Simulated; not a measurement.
Computed with an electronic-structure code on PBE0-D4/def2-TZVP structures; ΔE is electronic, products minus reactants. CBS: MP2 limit from def2 TZ/QZ plus the TZ coupled-cluster correction, frozen cores. This one scheme is used for every species. DFT in def2-TZVPP. B3LYP here is the variant with VWN-RPA as its local correlation; programs differ in this. HSE06 is defined as in plane-wave codes. For Ga outer-core shells are correlated without core-valence functions, which leaves a few kJ/mol of doubt a bond. Scalar relativity is left out up to krypton. Each species was taken in one conformer, which may not be the lowest.

`[CH3][AlH][O][SiH2][GaH2]` + H–F → `[F][GaH2]` + `[CH3][AlH][O][SiH3]`  (cleavage of the Ga–Si bond)

```json
{"level": "LDA (SPW92)", "ΔE (kJ/mol)": "-80.4", "difference from CCSD(T)/CBS": "10.1"}
{"level": "PBE-D4", "ΔE (kJ/mol)": "-81.6", "difference from CCSD(T)/CBS": "8.9"}
{"level": "revPBE-D4", "ΔE (kJ/mol)": "-81.3", "difference from CCSD(T)/CBS": "9.2"}
{"level": "BLYP-D4", "ΔE (kJ/mol)": "-96.9", "difference from CCSD(T)/CBS": "-6.4"}
{"level": "r2SCAN-D4", "ΔE (kJ/mol)": "-98.5", "difference from CCSD(T)/CBS": "-8.0"}
{"level": "B97M-V", "ΔE (kJ/mol)": "-101.4", "difference from CCSD(T)/CBS": "-10.9"}
{"level": "PBE0-D4", "ΔE (kJ/mol)": "-82.2", "difference from CCSD(T)/CBS": "8.3"}
{"level": "B3LYP-D4", "ΔE (kJ/mol)": "-96.6", "difference from CCSD(T)/CBS": "-6.1"}
{"level": "r2SCAN0-D4", "ΔE (kJ/mol)": "-95.1", "difference from CCSD(T)/CBS": "-4.6"}
{"level": "HSE06-D4", "ΔE (kJ/mol)": "-82.0", "difference from CCSD(T)/CBS": "8.5"}
{"level": "BHLYP-D4", "ΔE (kJ/mol)": "-100.5", "difference from CCSD(T)/CBS": "-10.0"}
{"level": "CAM-B3LYP-D4", "ΔE (kJ/mol)": "-105.2", "difference from CCSD(T)/CBS": "-14.7"}
{"level": "ωB97X-V", "ΔE (kJ/mol)": "-102.7", "difference from CCSD(T)/CBS": "-12.2"}
{"level": "ωB97M-V", "ΔE (kJ/mol)": "-99.8", "difference from CCSD(T)/CBS": "-9.3"}
{"level": "B2PLYP", "ΔE (kJ/mol)": "-106.7", "difference from CCSD(T)/CBS": "-16.2"}
{"level": "PBE-QIDH", "ΔE (kJ/mol)": "-94.3", "difference from CCSD(T)/CBS": "-3.8"}
{"level": "revPBE", "ΔE (kJ/mol)": "-88.8", "difference from CCSD(T)/CBS": "1.7"}
{"level": "BLYP", "ΔE (kJ/mol)": "-106.9", "difference from CCSD(T)/CBS": "-16.4"}
{"level": "r2SCAN", "ΔE (kJ/mol)": "-100.0", "difference from CCSD(T)/CBS": "-9.5"}
{"level": "PBE0", "ΔE (kJ/mol)": "-87.2", "difference from CCSD(T)/CBS": "3.3"}
{"level": "r2SCANh", "ΔE (kJ/mol)": "-98.6", "difference from CCSD(T)/CBS": "-8.1"}
{"level": "HSE06", "ΔE (kJ/mol)": "-86.9", "difference from CCSD(T)/CBS": "3.6"}
{"level": "BHLYP", "ΔE (kJ/mol)": "-110.2", "difference from CCSD(T)/CBS": "-19.7"}
{"level": "CAM-B3LYP", "ΔE (kJ/mol)": "-110.7", "difference from CCSD(T)/CBS": "-20.2"}
{"level": "LC-ωPBE", "ΔE (kJ/mol)": "-99.3", "difference from CCSD(T)/CBS": "-8.8"}
{"level": "RPA@PBE/def2-TZVPP", "ΔE (kJ/mol)": "-98.9", "difference from CCSD(T)/CBS": "-8.4"}
{"level": "HF/def2-SVP", "ΔE (kJ/mol)": "-128.0", "difference from CCSD(T)/CBS": "-37.5"}
{"level": "MP2/def2-SVP", "ΔE (kJ/mol)": "-122.9", "difference from CCSD(T)/CBS": "-32.4"}
{"level": "CCSD/def2-SVP", "ΔE (kJ/mol)": "-118.5", "difference from CCSD(T)/CBS": "-28.0"}
{"level": "CCSD(T)/def2-SVP", "ΔE (kJ/mol)": "-117.2", "difference from CCSD(T)/CBS": "-26.7"}
{"level": "HF/def2-TZVPP", "ΔE (kJ/mol)": "-122.6", "difference from CCSD(T)/CBS": "-32.1"}
{"level": "MP2/def2-TZVPP", "ΔE (kJ/mol)": "-101.9", "difference from CCSD(T)/CBS": "-11.4"}
{"level": "SCS-MP2/def2-TZVPP", "ΔE (kJ/mol)": "-108.8", "difference from CCSD(T)/CBS": "-18.3"}
{"level": "CCSD/def2-TZVPP", "ΔE (kJ/mol)": "-98.7", "difference from CCSD(T)/CBS": "-8.2"}
{"level": "CCSD(T)/def2-TZVPP", "ΔE (kJ/mol)": "-96.6", "difference from CCSD(T)/CBS": "-6.1"}
{"level": "MP2/def2-QZVPP", "ΔE (kJ/mol)": "-99.4", "difference from CCSD(T)/CBS": "-8.9"}
{"level": "SCS-MP2/def2-QZVPP", "ΔE (kJ/mol)": "-106.9", "difference from CCSD(T)/CBS": "-16.4"}
{"level": "HF/CBS(def2)", "ΔE (kJ/mol)": "-125.7", "difference from CCSD(T)/CBS": "-35.2"}
{"level": "MP2/CBS(def2)", "ΔE (kJ/mol)": "-95.8", "difference from CCSD(T)/CBS": "-5.3"}
{"level": "CCSD/CBS(def2)", "ΔE (kJ/mol)": "-92.5", "difference from CCSD(T)/CBS": "-2.0"}
{"level": "CCSD(T)/CBS", "ΔE (kJ/mol)": "-90.5", "difference from CCSD(T)/CBS": "0"}
```

Largest T1 diagnostic among the species: 0.014.

From r2SCAN to r2SCAN0 (25 % exact exchange), in def2-TZVPP and without D4, ΔE moves by +3.0 kJ/mol. Leaving LDA and LC-ωPBE aside and taking each functional with its dispersion term where it has one, the values spread over 25.4 kJ/mol, from B2PLYP to revPBE-D4. LDA lies +6.6 kJ/mol from PBE without D4.

CCSD(T)/CBS has its own doubt, a few kJ/mol and more with outer-core shells, so smaller differences from it don't rank the levels.

Wall-clock times of runs on species here (2 to 13 atoms): revPBE-D4/def2-TZVPP single point (4 runs), 0.15 to 4.3 s each on 2 threads, plus one NVIDIA H100 GPU for one of the runs; PBE0-D4/def2-TZVPP single point (4 runs), 0.15 to 6 s each on 2 threads, plus one NVIDIA H100 GPU for one of the runs; r2SCAN0-D4/def2-TZVPP single point (4 runs), 0.45 to 8.5 s each on 2 threads, plus one NVIDIA H100 GPU for one of the runs; wB97X-V/def2-TZVPP single point (4 runs), 0.4 to 14 s each on 2 threads, plus one NVIDIA H100 GPU for one of the runs; CCSD(T)/def2-TZVPP single point (4 runs), 0.25 s to 1.7 min each on 2 threads, plus one NVIDIA H100 GPU for one of the runs; PBE0-D4/def2-TZVP vibrational analysis (4 runs), 1.2 s to 3.6 min each on 2 threads, plus one NVIDIA H100 GPU for one of the runs. The processor was AMD EPYC 7R13 (where recorded). Some hosts and some GPUs were shared, so the times are rough. The program was a development build.
